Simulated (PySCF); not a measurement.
C2F6, triplet, at the geometry of the source list (a higher spin typed on purpose: for a closed-shell molecule this is an excited state) (in this run its highest filled SCF level lies above zero, so its values depend strongly on the basis, on diffuse functions most of all); HF/STO-3G (PySCF).

Starting point, a job that works:

The PySCF input:
```python
from pyscf import gto, scf

mol = gto.Mole()
mol.atom = '''
    F     1.396600   -0.293400   -1.026600
    C     0.764800   -0.070200    0.119500
    F     1.255500    1.039000    0.659300
    F     1.016600   -1.082600    0.940700
    C    -0.764800    0.070200   -0.119500
    F    -1.016700    1.082700   -0.940600
    F    -1.255500   -1.039000   -0.659400
    F    -1.396600    0.293300    1.026600
'''
mol.basis = 'sto-3g'
mol.charge = 0
mol.spin = 2
mol.verbose = 4
mol.build()

mf = scf.UHF(mol)
mf.kernel()
mf.analyze()
```

It converges to -662.54572 Eh.

Edit:
```diff
 mol.atom = '''
-    F     1.396600   -0.293400   -1.026600
-    C     0.764800   -0.070200    0.119500
-    F     1.255500    1.039000    0.659300
-    F     1.016600   -1.082600    0.940700
-    C    -0.764800    0.070200   -0.119500
-    F    -1.016700    1.082700   -0.940600
-    F    -1.255500   -1.039000   -0.659400
-    F    -1.396600    0.293300    1.026600
+F     1.39660000   -0.29340000   -1.02660000
+C     0.76480000   -0.07020000    0.11950000
+F     1.25550000    1.03900000
+F     1.01660000   -1.08260000    0.94070000
+C    -0.76480000    0.07020000   -0.11950000
+F    -1.01670000    1.08270000   -0.94060000
+F    -1.25550000   -1.03900000   -0.65940000
+F    -1.39660000    0.29330000    1.02660000
 '''
```

Question: What does the program do after this edit?

Answer: The z coordinate of atom 3 was lost. The program stops before any SCF cycle: `ValueError: Coordinates error in F     1.25550000    1.03900000`.

Edit:
```diff
 mol.atom = '''
-    F     1.396600   -0.293400   -1.026600
-    C     0.764800   -0.070200    0.119500
-    F     1.255500    1.039000    0.659300
-    F     1.016600   -1.082600    0.940700
-    C    -0.764800    0.070200   -0.119500
-    F    -1.016700    1.082700   -0.940600
-    F    -1.255500   -1.039000   -0.659400
-    F    -1.396600    0.293300    1.026600
+F     1.39660000   -0.29340000   -1.02660000
+C     0.76480000   -0.07020000    0.11950000
+F     1.25550000    1.03900000    0.65930000
+F     1.25550000    1.03900000    0.65930000
+F     1.01660000   -1.08260000    0.94070000
+C    -0.76480000    0.07020000   -0.11950000
+F    -1.01670000    1.08270000   -0.94060000
+F    -1.25550000   -1.03900000   -0.65940000
+F    -1.39660000    0.29330000    1.02660000
 '''
```

Question: What does the program do after this edit?

Answer: The line of atom 3 was pasted twice. The program stops before any SCF cycle: `RuntimeError: Electron number 75 and spin 2 are not consistent`.

Edit:
```diff
 mol.charge = 0
-mol.spin = 2
+mol.spin = 4
 mol.build()
```

Question: What does the program do after this edit?

Answer: The spin was typed as 4, another state of the same parity. The run ends without an error, but with the wrong result: -661.89775 Eh against -662.54572 Eh for the correct input (406.6 kcal/mol). Signs: electrons (alpha, beta) 35, 31 in place of 34, 32; <S^2> 6.01 in place of 2.01.

Edit:
```diff
 mol.charge = 0
-mol.spin = 2
+mol.spin = 3
 mol.build()
```

Question: What does the program do after this edit?

Answer: spin was given the multiplicity 2S+1, but PySCF reads 2S. The program stops before any SCF cycle: `RuntimeError: Electron number 66 and spin 3 are not consistent`.
